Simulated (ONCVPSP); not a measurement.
## Pseudopotential generation for N (Z = 7): ONCV, LDA (Perdew-Wang 92), non-relativistic.

- Element: nitrogen
- Generator: ONCVPSP 4.0.1
- Type: optimised norm-conserving Vanderbilt (ONCV)
- Functional: LDA (Perdew-Wang 92)
- Relativity: non-relativistic
- Frozen core: [He]
- Valence charge: 5
- Reference configuration: 2s2 2p3
- Partial waves: 2s: rc 0.80 bohr, ncon 4, nbas 8, qcut 7.1 1/bohr, 2 projectors, debl 1.8 Ha; 2p: rc 1.35 bohr, ncon 3, nbas 8, qcut 12.7 1/bohr, 2 projectors, debl 1.7 Ha; d scattering state at 0.31 Ha: rc 1.35 bohr, ncon 4, nbas 7, qcut 6.7 1/bohr, 2 projectors, debl 4 Ha
- Local potential: polynomial inside 0.55 bohr (lpopt 5, dvloc0 0 Ha)
- Core correction: none

All-electron outer shells of the reference configuration (LDA (PZ), non-relativistic, ld1.x):

```csv
shell,level (eV),outermost node (bohr),outermost maximum (bohr)
1s,-381.29,–,0.15
2s,-18.40,0.32,1.02
2p,-7.25,–,0.97
```

(1) Estimate the cutoffs (Ha) at which the residual kinetic energy of the hardest occupied pseudo-wave falls to 1 and 0.1 mHa per electron.

(2) What does a ghost test show?

## Answers

(1) 39 Ha and 116 Ha.

(2) No bound ghost flagged; GHOST(+) flagged for d at 185.5 eV.

Its largest configuration-test error is +367 meV (2s2 2p0). 1 of 4 tests not solved or not reliable.

The ONCVPSP run behind this took 2.3 s of wall time on one thread (processor not recorded).
